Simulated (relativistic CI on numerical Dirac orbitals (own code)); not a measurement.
# Forbidden transitions in Es52+

Calculated at this level of theory: Dirac-Coulomb-Breit CI, separate exchange-only KLI orbitals for each configuration, QED by a radiative potential, unscaled Slater integrals (own radial code, finite nucleus).

Configuration list (outside the closed core [Ar] 3d10): 4s²4p⁶4d¹⁰4f, 4s²4p⁶4d⁹4f², 4s²4p⁵4d¹⁰4f², 4s²4p⁶4d¹⁰5s, 4s²4p⁶4d¹⁰5p, 4s²4p⁴4d¹⁰4f³, 4s4p⁶4d¹⁰4f², 4s²4p⁶4d⁹4f5s, 4s²4p⁶4d¹⁰5d, 4s²4p⁶4d⁸4f²5s, 4s²4p⁶4d⁹5s², 4s²4p⁶4d⁹4f5p, 4s²4p⁶4d¹⁰5f, 4p⁶4d¹⁰4f³, 4s²4p⁶4d⁹5s5p, 4s²4p⁶4d¹⁰5g. Levels of other configurations are missing.

```tsv
λ vac (Å)	Lower	Upper	Type	A (s⁻¹)	E lower (Ry)	E upper (Ry)
35.002	4s²4p⁶4d¹⁰4f ²F°5/2 [1]	4s²4p⁶4d⁹4f² ⁴D1/2 [30]	M2	3.25e+05	0.0000	26.0347
35.322	4s²4p⁶4d¹⁰4f ²F°5/2 [1]	4s²4p⁶4d⁹4f² ²H9/2 [22]	M2	2.67e+05	0.0000	25.7992
35.356	4s²4p⁶4d¹⁰4f ²F°7/2 [2]	4s²4p⁶4d⁹4f² ²H11/2 [48]	M2	1.05e+05	1.7265	27.5002
36.211	4s²4p⁶4d¹⁰4f ²F°7/2 [2]	4s²4p⁶4d⁹4f² ²H11/2 [39]	M2	2.00e+04	1.7265	26.8923
405.31	4s²4p⁶4d⁹4f² ⁴H9/2 [7]	4s²4p⁶4d⁹4f² ⁴H11/2 [32]	M1	1.78e+04	24.0612	26.3095
421.80	4s²4p⁶4d⁹4f² ⁴F9/2 [15]	4s²4p⁶4d⁹4f² ²H11/2 [48]	M1	3.37e+04	25.3398	27.5002
450.06	4s²4p⁶4d⁹4f² ²K13/2 [6]	4s²4p⁶4d⁹4f² ²H11/2 [26]	M1	1.74e+04	23.9038	25.9286
459.46	4s²4p⁶4d⁹4f² ²K13/2 [6]	4s²4p⁶4d⁹4f² ⁴I13/2 [25]	M1	4.09e+04	23.9038	25.8871
466.17	4s²4p⁶4d⁹4f² ⁴H11/2 [18]	4s²4p⁶4d⁹4f² ²H11/2 [48]	M1	4.36e+04	25.5454	27.5002
479.48	4s²4p⁶4d⁹4f² ⁴H11/2 [18]	4s²4p⁶4d⁹4f² ⁴H13/2 [47]	M1	4.30e+04	25.5454	27.4460
508.88	4s²4p⁶4d⁹4f² ⁴H13/2 [21]	4s²4p⁶4d⁹4f² ⁴H13/2 [47]	M1	5.18e+04	25.6553	27.4460
522.97	4s²4p⁶4d⁹4f² ⁴K15/2 [16]	4s²4p⁶4d⁹4f² ⁴K17/2 [43]	M1	1.05e+05	25.3643	27.1068
527.81	4s²4p⁶4d¹⁰4f ²F°5/2 [1]	4s²4p⁶4d¹⁰4f ²F°7/2 [2]	M1	7.80e+04	0.0000	1.7265
530.61	4s²4p⁶4d⁹4f² ⁴I11/2 [9]	4s²4p⁶4d⁹4f² ²H11/2 [26]	M1	5.06e+04	24.2112	25.9286
535.71	4s²4p⁶4d⁹4f² ²H9/2 [22]	4s²4p⁶4d⁹4f² ²H11/2 [48]	M1	4.77e+04	25.7992	27.5002
543.73	4s²4p⁶4d⁹4f² ⁴I11/2 [9]	4s²4p⁶4d⁹4f² ⁴I13/2 [25]	M1	7.64e+04	24.2112	25.8871
585.37	4s²4p⁶4d⁹4f² ²H9/2 [13]	4s²4p⁶4d⁹4f² ⁴H11/2 [32]	M1	8.04e+04	24.7527	26.3095
613.94	4s²4p⁶4d⁹4f² ⁴H9/2 [7]	4s²4p⁶4d⁹4f² ⁴H11/2 [18]	M1	6.39e+04	24.0612	25.5454
623.92	4s²4p⁶4d⁹4f² ²K13/2 [6]	4s²4p⁶4d⁹4f² ⁴K15/2 [16]	M1	9.12e+04	23.9038	25.3643
631.04	4s²4p⁶4d⁹4f² ⁴I11/2 [9]	4s²4p⁶4d⁹4f² ⁴H13/2 [21]	M1	3.02e+04	24.2112	25.6553
```

Terms are leading LS components. Brackets give the number of a level in order of energy, since labels repeat. The list gives strong lines, with weight on those to low levels, among the lowest 200 of 1911 levels, so that lines to higher ones, which can be the strongest, are missing. Levels whose partners in the same complex of configurations lie outside the list can be far off, and so can their lines. Rates are taken at the computed energies, electric ones in the length gauge.

At this charge energies of transitions that change n are usually good to better than 1 %, and those within a shell (Δn = 0) to a few per cent.

LS names give the leading component of a level, which can be under half, so a name can repeat, a term be missing and a line seem to break the LS rules.

Time and hardware: the calculation behind this needed 2.5 s (wall time) on one thread (processor not recorded).
